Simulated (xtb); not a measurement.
xtb input (GFN2-xTB):

```bash
xtb mol.xyz --gfn 2 --sp --chrg -1 --uhf 0
```
mol.xyz:
```
3

N     -0.00000000    -0.00000000    -1.26217169
C     -0.00000000    -0.00000000    -0.04055002
O      0.00000000     0.00000000     1.13481274
```

Output:

```
-----------------------------------------------------------
     |                   =====================                   |
     |                           x T B                           |
     |                   =====================                   |
     |                         S. Grimme                         |
     |          Mulliken Center for Theoretical Chemistry        |
     |                    University of Bonn                     |
      -----------------------------------------------------------

   xtb is free software: you can redistribute it and/or modify it under
   the terms of the GNU Lesser General Public License as published by
   the Free Software Foundation, either version 3 of the License, or
   (at your option) any later version.

   xtb is distributed in the hope that it will be useful,
   but WITHOUT ANY WARRANTY; without even the implied warranty of
   MERCHANTABILITY or FITNESS FOR A PARTICULAR PURPOSE.  See the
   GNU Lesser General Public License for more details.

   Cite this work as:
   * C. Bannwarth, E. Caldeweyher, S. Ehlert, A. Hansen, P. Pracht,
     J. Seibert, S. Spicher, S. Grimme, WIREs Comput. Mol. Sci., 2020, 11,
     e01493. DOI: 10.1002/wcms.1493

   for GFN2-xTB:
   * C. Bannwarth, S. Ehlert and S. Grimme., J. Chem. Theory Comput., 2019,
     15, 1652-1671. DOI: 10.1021/acs.jctc.8b01176
   for GFN1-xTB:
   * S. Grimme, C. Bannwarth, P. Shushkov, J. Chem. Theory Comput., 2017,
     13, 1989-2009. DOI: 10.1021/acs.jctc.7b00118
   for GFN0-xTB:
   * P. Pracht, E. Caldeweyher, S. Ehlert, S. Grimme, ChemRxiv, 2019, preprint.
     DOI: 10.26434/chemrxiv.8326202.v1
   for GFN-FF:
   * S. Spicher and S. Grimme, Angew. Chem. Int. Ed., 2020, 59, 15665-15673.
     DOI: 10.1002/anie.202004239

   for ALPB and GBSA implicit solvation:
   * S. Ehlert, M. Stahn, S. Spicher, S. Grimme, J. Chem. Theory Comput.,
     2021, 17, 4250-4261. DOI: 10.1021/acs.jctc.1c00471

   for ddCOSMO and CPCM-X implicit solvation:
   * M. Stahn, S. Ehlert, S. Grimme, J. Phys. Chem. A,
     2023, XX, XXXX-XXXX. DOI: 10.1021/acs.jpca.3c04382

   for DFT-D4:
   * E. Caldeweyher, C. Bannwarth and S. Grimme, J. Chem. Phys., 2017,
     147, 034112. DOI: 10.1063/1.4993215
   * E. Caldeweyher, S. Ehlert, A. Hansen, H. Neugebauer, S. Spicher,
     C. Bannwarth and S. Grimme, J. Chem. Phys., 2019, 150, 154122.
     DOI: 10.1063/1.5090222
   * E. Caldeweyher, J.-M. Mewes, S. Ehlert and S. Grimme, Phys. Chem. Chem. Phys.
     2020, 22, 8499-8512. DOI: 10.1039/D0CP00502A

   for sTDA-xTB:
   * S. Grimme and C. Bannwarth, J. Chem. Phys., 2016, 145, 054103.
     DOI: 10.1063/1.4959605

   in the mass-spec context:
   * V. Asgeirsson, C. Bauer and S. Grimme, Chem. Sci., 2017, 8, 4879.
     DOI: 10.1039/c7sc00601b
   * J. Koopman and S. Grimme, ACS Omega 2019, 4, 12, 15120-15133.
     DOI: 10.1021/acsomega.9b02011

   for metadynamics refer to:
   * S. Grimme, J. Chem. Theory Comput., 2019, 155, 2847-2862
     DOI: 10.1021/acs.jctc.9b00143

   for SPH calculations refer to:
   * S. Spicher and S. Grimme, J. Chem. Theory Comput., 2021, 17, 1701-1714
     DOI: 10.1021/acs.jctc.0c01306

   for ONIOM refer to:
   * C. Plett, A. Katbashev, S. Ehlert, S. Grimme, M. Bursch,
     Phys. Chem. Chem. Phys., 2023, 25, 17860-17868. DOI: 10.1039/D3CP02178E

   for DIPRO refer to:
   * J. Kohn, N. Gildemeister, S. Grimme, D. Fazzi, A. Hansen,
     J. Chem. Phys., 2023, just accepted.

   for PTB refer to:
   * S. Grimme, M. Mueller, A. Hansen, J. Chem. Phys., 2023, 158, 124111.
     DOI: 10.1063/5.0137838

   with help from (in alphabetical order)
   P. Atkinson, C. Bannwarth, F. Bohle, G. Brandenburg, E. Caldeweyher
   M. Checinski, S. Dohm, S. Ehlert, S. Ehrlich, I. Gerasimov, C. Hölzer
   A. Katbashev, J. Kohn, J. Koopman, C. Lavigne, S. Lehtola, F. März, M. Müller,
   F. Musil, H. Neugebauer, J. Pisarek, C. Plett, P. Pracht, F. Pultar,
   J. Seibert, P. Shushkov, S. Spicher, M. Stahn, M. Steiner, T. Strunk,
   J. Stückrath, T. Rose, and J. Unsleber

   ID    Z sym.   atoms
    1    7 N      1
    2    6 C      2
    3    8 O      3

           -------------------------------------------------
          |                Calculation Setup                |
           -------------------------------------------------

           -------------------------------------------------
          |                 G F N 2 - x T B                 |
           -------------------------------------------------

        Reference                      10.1021/acs.jctc.8b01176
      * Hamiltonian:
        H0-scaling (s, p, d)           1.850000    2.230000    2.230000
        zeta-weighting                 0.500000
      * Dispersion:
        s8                             2.700000
        a1                             0.520000
        a2                             5.000000
        s9                             5.000000
      * Repulsion:
        kExp                           1.500000    1.000000
        rExp                           1.000000
      * Coulomb:
        alpha                          2.000000
        third order                    shell-resolved
        anisotropic                    true
        a3                             3.000000
        a5                             4.000000
        cn-shift                       1.200000
        cn-exp                         4.000000
        max-rad                        5.000000

          ...................................................
          :                      SETUP                      :
          :.................................................:
          :  # basis functions                  12          :
          :  # atomic orbitals                  12          :
          :  # shells                            6          :
          :  # electrons                        16          :
          :  max. iterations                   250          :
          :  Hamiltonian                  GFN2-xTB          :
          :  restarted?                      false          :
          :  GBSA solvation                  false          :
          :  PC potential                    false          :
          :  electronic temp.          300.0000000     K    :
          :  accuracy                    1.0000000          :
          :  -> integral cutoff          0.2500000E+02      :
          :  -> integral neglect         0.1000000E-07      :
          :  -> SCF convergence          0.1000000E-05 Eh   :
          :  -> wf. convergence          0.1000000E-03 e    :
          :  Broyden damping             0.4000000          :
          :  net charge                         -1          :
          :  unpaired electrons                  0          :
          ...................................................

 iter      E             dE          RMSdq      gap      omega  full diag
   1     -9.4179604 -0.941796E+01  0.840E+00    6.96       0.0  T
   2     -9.4231724 -0.521201E-02  0.475E+00    6.38       1.0  T
   3     -9.4083943  0.147781E-01  0.356E+00    6.92       1.0  T
   4     -9.4329446 -0.245503E-01  0.413E-01    6.51       1.0  T
   5     -9.4329712 -0.265450E-04  0.107E-01    6.50       1.0  T
   6     -9.4329715 -0.284376E-06  0.163E-02    6.50       3.6  T
   7     -9.4329721 -0.595927E-06  0.436E-03    6.50      13.2  T
   8     -9.4329720  0.456435E-07  0.482E-03    6.50      12.0  T
   9     -9.4329721 -0.589636E-07  0.184E-04    6.50     313.5  T
  10     -9.4329721  0.582645E-12  0.188E-04    6.50     307.6  T

   *** convergence criteria satisfied after 10 iterations ***

         #    Occupation            Energy/Eh            Energy/eV
      -------------------------------------------------------------
         1        2.0000           -0.4504237             -12.2567
         2        2.0000           -0.3511563              -9.5554
         3        2.0000           -0.2913166              -7.9271
         4        2.0000           -0.2677776              -7.2866
         5        2.0000           -0.2677776              -7.2866
         6        2.0000           -0.1462580              -3.9799
         7        2.0000           -0.1178039              -3.2056
         8        2.0000           -0.1178039              -3.2056 (HOMO)
         9                          0.1209667               3.2917 (LUMO)
        10                          0.1209667               3.2917
        11                          0.5515719              15.0090
        12                          1.4407561              39.2050
      -------------------------------------------------------------
                  HL-Gap            0.2387706 Eh            6.4973 eV
             Fermi-level            0.0015814 Eh            0.0430 eV

 SCC (total)                   0 d,  0 h,  0 min,  0.001 sec
 SCC setup                      ...        0 min,  0.000 sec (  4.409%)
 Dispersion                     ...        0 min,  0.000 sec (  1.272%)
 classical contributions        ...        0 min,  0.000 sec (  1.051%)
 integral evaluation            ...        0 min,  0.000 sec ( 12.495%)
 iterations                     ...        0 min,  0.001 sec ( 57.248%)
 molecular gradient             ...        0 min,  0.000 sec ( 17.782%)
 printout                       ...        0 min,  0.000 sec (  5.294%)

         :::::::::::::::::::::::::::::::::::::::::::::::::::::
         ::                     SUMMARY                     ::
         :::::::::::::::::::::::::::::::::::::::::::::::::::::
         :: total energy              -9.325585428901 Eh    ::
         :: gradient norm              0.197228486290 Eh/a0 ::
         :: HOMO-LUMO gap              6.497279161433 eV    ::
         ::.................................................::
         :: SCC energy                -9.432972087590 Eh    ::
         :: -> isotropic ES            0.198367525056 Eh    ::
         :: -> anisotropic ES          0.008089478601 Eh    ::
         :: -> anisotropic XC          0.005656629024 Eh    ::
         :: -> dispersion             -0.001020696808 Eh    ::
         :: repulsion energy           0.107386658689 Eh    ::
         :: add. restraining           0.000000000000 Eh    ::
         :: total charge              -1.000000000000 e     ::
         :::::::::::::::::::::::::::::::::::::::::::::::::::::

           -------------------------------------------------
          |                Property Printout                |
           -------------------------------------------------

    * Orbital Energies and Occupations

         #    Occupation            Energy/Eh            Energy/eV
      -------------------------------------------------------------
         1        2.0000           -0.4504237             -12.2567
         2        2.0000           -0.3511563              -9.5554
         3        2.0000           -0.2913166              -7.9271
         4        2.0000           -0.2677776              -7.2866
         5        2.0000           -0.2677776              -7.2866
         6        2.0000           -0.1462580              -3.9799
         7        2.0000           -0.1178039              -3.2056
         8        2.0000           -0.1178039              -3.2056 (HOMO)
         9                          0.1209667               3.2917 (LUMO)
        10                          0.1209667               3.2917
        11                          0.5515719              15.0090
        12                          1.4407561              39.2050
      -------------------------------------------------------------
                  HL-Gap            0.2387706 Eh            6.4973 eV
             Fermi-level            0.0015814 Eh            0.0430 eV

     #   Z          covCN         q      C6AA      α(0)
     1   7 N        0.911    -0.668    38.981     9.030
     2   6 C        1.766     0.233    25.793     8.211
     3   8 O        0.856    -0.566    25.292     6.743
Note: The following floating-point exceptions are signalling: IEEE_DENORMAL
normal termination of xtb

 Mol. C6AA /au·bohr⁶  :        265.929850
 Mol. C8AA /au·bohr⁸  :       6242.819567
 Mol. α(0) /au        :         23.984193

Wiberg/Mayer (AO) data.
largest (>0.10) Wiberg bond orders for each atom

 ---------------------------------------------------------------------------
     #   Z sym  total        # sym  WBO       # sym  WBO       # sym  WBO
 ---------------------------------------------------------------------------
     1   7 N    2.734 --     2 C    2.325     3 O    0.409
     2   6 C    3.926 --     1 N    2.325     3 O    1.601
     3   8 O    2.010 --     2 C    1.601     1 N    0.409
 ---------------------------------------------------------------------------

Topologies differ in total number of bonds
Writing topology from bond orders to xtbtopo.mol

molecular dipole:
                 x           y           z       tot (Debye)
 q only:        0.000       0.000       0.361
   full:        0.000       0.000       0.716       1.819
molecular quadrupole (traceless):
                xx          xy          yy          xz          yz          zz
 q only:        3.199       0.000       3.199       0.000       0.000      -6.398
  q+dip:        3.776       0.000       3.776       0.000       0.000      -7.552
   full:        4.402       0.000       4.402       0.000       0.000      -8.804

           -------------------------------------------------
          | TOTAL ENERGY               -9.325585428901 Eh   |
          | GRADIENT NORM               0.197228486290 Eh/α |
          | HOMO-LUMO GAP               6.497279161433 eV   |
           -------------------------------------------------

------------------------------------------------------------------------
------------------------------------------------------------------------
 total:
 SCF:
```
